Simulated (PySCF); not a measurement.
# Computed structure and properties of [Ra(NH3)2]2+

System: [Ra(NH3)2]2+ (singlet); start: displaced along the imaginary mode (C1). Method: PySCF 2.14.0, RKS B3LYP, Ra CRENBL with ECP78, N def2-SVP, H def2-SVP; non-relativistic Hamiltonian with scalar-relativistic core potentials where named; density fitting; no spin-orbit coupling.

Input of the relaxation:

```python
mol = gto.M(atom='''
Ra    -0.00415    -0.03209    -0.00000
N      0.02681     0.20740     2.95282
H      0.83631     0.70395     3.35232
H     -0.77453     0.70395     3.36726
H      0.03089    -0.69108     3.45989
N      0.02681     0.20740    -2.95282
H      0.83630    -0.22607    -3.41905
H     -0.77453    -0.22607    -3.43399
H      0.03089     1.16896    -3.32642''',
    basis={'Ra': 'CRENBL', 'N': 'def2-SVP', 'H': 'def2-SVP'},
    ecp={'Ra': 'CRENBL'},
    charge=2, spin=0)
mf = dft.RKS(mol, xc='B3LYP')
mf.grids.atom_grid = (50, 194)
mf = mf.density_fit()  # fitting sets: Ra AutoAux, N def2-universal-JKFIT, H def2-universal-JKFIT
mf.conv_tol = 1e-08; mf.max_cycle = 55
mf.kernel(dm0)  # dm0: converged density of the start geometry
# quasi-Newton relaxation in Cartesian coordinates to a largest gradient under 0.00045 Eh/bohr, steps kept in the point group
```

Run from Python with OMP_NUM_THREADS=2; the lines above give its settings. Where DIIS fails, smearing, a level shift and second-order steps follow.
It took 72 s on 2 threads of Intel(R) Xeon(R) Platinum 8375C CPU @ 2.90GHz (Ice Lake), on a shared host, from the converged density of the start.

Course of the relaxation:

```tsv
step	energy above end (eV)	largest force component within the symmetry (eV/Å)
0	0.1264	0.101
1	0.1254	0.039
2	0.1242	0.084
3	0.1168	0.267
4	0.1053	0.292
5	0.0847	0.221
6	0.0625	0.124
7	0.0583	0.375
16	0.0040	0.180
17	0.0012	0.149
18	0.0007	0.120
19	0.0003	0.124
20	0.0000	0.029
21	0.0000	0.013
```
(The steps between are left out.)

Relaxed geometry (C1):

```xyz
9

Ra   -0.1967   -1.5100   -0.0002
N     0.0320    0.2228    2.3083
H     0.8666    0.8243    2.3350
H    -0.7423    0.8879    2.4385
H     0.0699   -0.2727    3.2102
N     0.0273    0.2227   -2.3082
H     0.8884    0.1060   -2.8605
H    -0.7177    0.1020   -3.0082
H     0.0073    1.2333   -2.1148
```

| contact | Å |
| --- | --- |
| Ra1–N2 (NH3) | 2.896 |
| Ra1–N6 (NH3) | 2.895 |

On the finer grid (75, 302):

```yaml
HOMO: -17.32 eV
LUMO: -9.83 eV
Dipole_about_the_centre_of_mass: 2.99 D
Set_of_Mulliken_populations_of_Ra1_outside_the_core_potential: s 2.10, p 6.07, d 0.19
D3_BJ_dispersion_energy_not_in_the_energies: -0.238 eV
```

```csv
atom,Mulliken (e),Löwdin (e),spin (e)
Ra1,1.64,1.52,0.00
N2,-0.35,-0.11,0.00
H3,0.18,0.12,0.00
H4,0.18,0.12,0.00
H5,0.18,0.12,0.00
N6,-0.35,-0.11,0.00
H7,0.18,0.12,0.00
H8,0.18,0.12,0.00
H9,0.18,0.12,0.00
```

On the grid (50, 194), as all that follows. Harmonic modes: a minimum within the noise of the softest modes; lowest 32 cm⁻¹ (negative: unstable), highest 3489 cm⁻¹, zero-point energy 2.028 eV.

Taking off one NH3 (charge 0, singlet; the rest: singlet) in vacuum, both parts rigid, costs 1.87 eV; the small basis without counterpoise inflates it. Parting with an electron moved from the ligand to the metal can be far cheaper, even downhill.

Rigid scan of NH3 along the line from its metal:

```json
{"distance to N2 (Å)": "2.60", "energy (eV)": "0.223"}
{"distance to N2 (Å)": "2.70", "energy (eV)": "0.087"}
{"distance to N2 (Å)": "2.80", "energy (eV)": "0.019"}
{"distance to N2 (Å)": "2.90", "energy (eV)": "0.000"}
{"distance to N2 (Å)": "3.00", "energy (eV)": "0.015"}
{"distance to N2 (Å)": "3.10", "energy (eV)": "0.054"}
{"distance to N2 (Å)": "3.30", "energy (eV)": "0.172"}
```

One start shape was tried, so this needn't be the lowest isomer.
